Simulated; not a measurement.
`B/C=C/B` + `N#CO` → `BOC#N` + `BC=C` at 700 K and 1 bar (ligand exchange at a B–C bond).

Program: an electronic-structure code. Geometries: PBE0-D4/def2-TZVP. ΔE: electronic, gas phase. CCSD(T)/CBS adds triple-zeta CCSD(T) − MP2 to the extrapolated MP2 energy (def2 sets, frozen cores). This one scheme is used for every species. Each species was taken in one conformer, which may not be the lowest.

```tsv
species	CCSD(T)/CBS energy (Eh)	H − E (kJ/mol)	S (J/(mol·K))
`B/C=C/B`	-129.23773	260.1	403.6
`N#CO`	-168.48100	90.2	286.3
`BOC#N`	-193.90056	136.3	340.6
`BC=C`	-103.86193	214.7	339.5
```

H − E and S are ideal-gas, rigid-rotor, harmonic terms from PBE0-D4/def2-TZVP, for one conformer and one mirror image of each species. 1 Eh = 2625.50 kJ/mol, R = 8.31446 J/(mol·K).

Task: By hand: ΔE, ΔH, ΔS and ΔG.

Result: ΔE = (-193.90056) + (-103.86193) − (-129.23773) − (-168.48100) = -0.04376 Eh = -114.9 kJ/mol. Δ(H − E) = 136.3 + 214.7 − 260.1 − 90.2 = 0.7, so ΔH = -114.2 kJ/mol. ΔS = 340.6 + 339.5 − 403.6 − 286.3 = -9.8 J/(mol·K). ΔG = -114.2 − 700 × (-9.8)/1000 = -107.3 kJ/mol.

Task: By hand: the equilibrium constant, and the temperature at which ΔG would vanish if ΔH and ΔS stayed fixed.

Result: log₁₀ K = −ΔG/(RT ln 10) = 8.0. ΔG = 0 at ΔH/ΔS = 11653 K, far beyond where these terms or the molecules hold.

The number of gas molecules stays the same, so ΔS is small and ΔH decides. A doubt of 5 kJ/mol in ΔE shifts log₁₀ K by 0.4 here. Other conformers and mirror images would add mixing entropy, several J/(mol·K) or more a flexible species. These are equilibria of isolated gas molecules and say nothing of rates. Largest T1 diagnostic: 0.016 (customary marks: 0.02 for closed shells, 0.045 for open ones).

Wall times of runs on species here (4 to 10 atoms): PBE0-D4/def2-TZVP relaxation (4 runs), 9 to 61 s each; PBE0-D4/def2-TZVP vibrational analysis (4 runs), 22 s to 2 min each. They ran on 2 threads of AMD EPYC 7R13 or Arm Neoverse V1 (where recorded). Some hosts were shared with other jobs. The program was a development build.
